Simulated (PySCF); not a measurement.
# How the electrostatic solvation energy scales with the dielectric constant

System: H3F2NSi (SMILES N[SiH](F)F), singlet, geometry from GFN2-xTB. Level: PBE/cc-pVDZ run with PySCF. Sums are taken with unrounded values, so a last digit can differ.

IEF-PCM at a fixed geometry gives E(solvent) - E(gas) = -5.06 kcal/mol in water (ε = 78.3553). Other solvents: acetonitrile (ε = 35.688), chloroform (ε = 4.7113), n-hexane (ε = 1.8819).

Question: Estimate the other solvents by scaling with f(ε) = (ε - 1)/(2ε + 1) (Onsager, for a dipole).

Answer: f = 0.4905 for water; each estimate is -5.06 × f(ε)/0.4905.
| solvent | f(ε) | estimate (kcal/mol) | IEF-PCM run (kcal/mol) |
|---|---|---|---|
| acetonitrile | 0.4793 | -4.94 | -4.93 |
| chloroform | 0.3561 | -3.67 | -3.59 |
| n-hexane | 0.1851 | -1.91 | -1.82 |
The scaling leaves out higher multipoles, the cavity's shape and the solute's polarisation. Cavity and dispersion terms are in neither column.
